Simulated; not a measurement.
(Cl2Al-mu-NCS)2 (Al₂C₂S₂N₂Cl₄). Total charge 0; singlet. Geometry PBE0-D4/def2-SVP; atoms count from 1.

```tsv
atom	x (Å)	y (Å)	z (Å)
Al1	-0.983	-0.040	-1.049
Cl2	-3.020	-0.088	-0.570
Cl3	-0.378	-0.052	-3.054
N4	-0.034	1.306	-0.018
C5	-0.055	2.532	-0.046
S6	-0.080	4.080	-0.082
Al7	0.967	0.040	1.064
Cl8	0.326	0.051	3.057
Cl9	3.013	0.088	0.622
N10	0.035	-1.306	0.018
C11	0.078	-2.532	0.025
S12	0.132	-4.079	0.032
```

Question: Estimate the Mulliken populations from the PBE0/def2-TZVP orbitals of the program.

Answer: 
```csv
atom,charge (e)
Al1,0.45
Cl2,-0.23
Cl3,-0.23
N4,-0.13
C5,0.18
S6,-0.03
Al7,0.45
Cl8,-0.23
Cl9,-0.23
N10,-0.13
C11,0.18
S12,-0.03
```
Mulliken values depend strongly on the basis.

Question: And the Mayer bond orders between heavy atoms (over 0.3)?

Answer: Al1–Cl2 1.22 (2.09 Å); Al1–Cl3 1.22 (2.09 Å); Al1–N4 0.67 (1.94 Å); Al1–N10 0.67 (1.94 Å); N4–C5 1.82 (1.23 Å); N4–Al7 0.67 (1.94 Å); C5–S6 2.24 (1.55 Å); Al7–Cl8 1.22 (2.09 Å); Al7–Cl9 1.22 (2.09 Å); Al7–N10 0.67 (1.94 Å); N10–C11 1.82 (1.23 Å); C11–S12 2.24 (1.55 Å).
